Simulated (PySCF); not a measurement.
Species: C4H7NO2.
SMILES: `[H]/N=C\CCC(=O)O`

Torsions of this conformer, `[H]/[N:1]=[CH:2]\[CH2:3][CH2:4][C:5](=[O:6])[OH:7]`: N1–C2–C3–C4 -117°, C2–C3–C4–C5 70°, C3–C4–C5–O6 36°, H–O7–C5–C4 -179°.

The closed-shell ground state was solved at several levels (PySCF, density fitting, gas phase, non-relativistic). Isolated species at its GFN2-xTB geometry (one conformer only).

| level | basis functions | HOMO (eV) | LUMO (eV) | gap (eV) | dipole (D) |
| --- | --- | --- | --- | --- | --- |
| B3LYP/pcJ-1 | 259 | -7.05 | -0.43 | 6.62 | 2.89 |
| CAM-B3LYP/def2-SVPD | 202 | -8.87 | 0.63 | 9.50 | 3.07 |

(1) What might PBE0/pcSseg-1 (154 basis functions) give for the same quantities?

(2) Over all these levels, which gives the widest orbital gap and which the narrowest?

(3) How far do the dipole and the HOMO energy spread over the levels?

Results:

(1) HOMO -7.32 eV, LUMO -0.17 eV, gap 7.15 eV, dipole 2.92 D.

(2) CAM-B3LYP/def2-SVPD (range-separated hybrid) has the widest, 9.50 eV, and B3LYP/pcJ-1 (global hybrid, 20 % exact exchange) the narrowest, 6.62 eV. Functional and basis both differ between the two, so the spread mixes both effects.

(3) The dipole runs from 2.89 to 3.07 D (mean 2.96 D) and the HOMO from -8.87 to -7.05 eV.

Wall time of the runs with 14 atoms in the input: PBE0/pcSseg-1 NMR shielding, 16 s on one thread of Arm Neoverse V1; TDDFT CAM-B3LYP/def2-SVPD, 29 s on one thread of AMD EPYC 7B13; B3LYP/pcJ-1 indirect spin-spin coupling, 61 s on one thread of Arm Neoverse V1. This isn't a like-for-like benchmark. The hosts were shared, so the times are rough.
